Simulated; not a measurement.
The numbers below are computed, except where a source is named.
All-electron atom: Zn IV in [Ar] 3d(up 5, down 4) (the NIST ground configuration).

Code: a radial shooting solver on a logarithmic mesh with Libxc functionals. Model: non-relativistic Kohn-Sham, BLYP, spin-polarised, spherical densities, point nucleus.

Energy parts (hartree):
part                       energy
total                 -1777.03008
kinetic                1775.92487
electron-nucleus      -4213.80008
Hartree                 730.89675
exchange-correlation    -70.05161

Orbitals (lengths in bohr, moments of r in powers of bohr; r(max) is where P^2 peaks):
| orbital | occ. | eigenvalue (hartree) | r(max) | <r> |
|---|---|---|---|---|
| 1s up | 1 | -347.2928 | 0.03371 | 0.05111 |
| 1s down | 1 | -347.2928 | 0.03371 | 0.05111 |
| 2s up | 1 | -43.19116 | 0.1926 | 0.2299 |
| 2s down | 1 | -43.16554 | 0.1925 | 0.2298 |
| 2p up | 3 | -38.25970 | 0.1534 | 0.1997 |
| 2p down | 3 | -38.24073 | 0.1534 | 0.1996 |
| 3s up | 1 | -6.14092 | 0.5956 | 0.6875 |
| 3s down | 1 | -6.09486 | 0.5958 | 0.6882 |
| 3p up | 3 | -4.57047 | 0.5938 | 0.7101 |
| 3p down | 3 | -4.52515 | 0.5942 | 0.7114 |
| 3d up | 5 | -1.89649 | 0.5559 | 0.8152 |
| 3d down | 4 | -1.85352 | 0.5574 | 0.8218 |

The highest occupied level is 3d down at -50.437 eV. The electron density at the nucleus is 1.846e+04 e/bohr^3. Spin moment in Bohr magnetons: 1. The density falls to 0.001 e/bohr^3 at r = 2.62 bohr. Summed over all electrons, <r^2> = 12.79 bohr^2, which gives a Langevin (diamagnetic) susceptibility term of -10.1 x 10^-6 cm^3/mol. Virial ratio -V/T = 2.00062.

Cost: the calculation behind this took 0.1 s of wall time on one thread (processor not recorded).
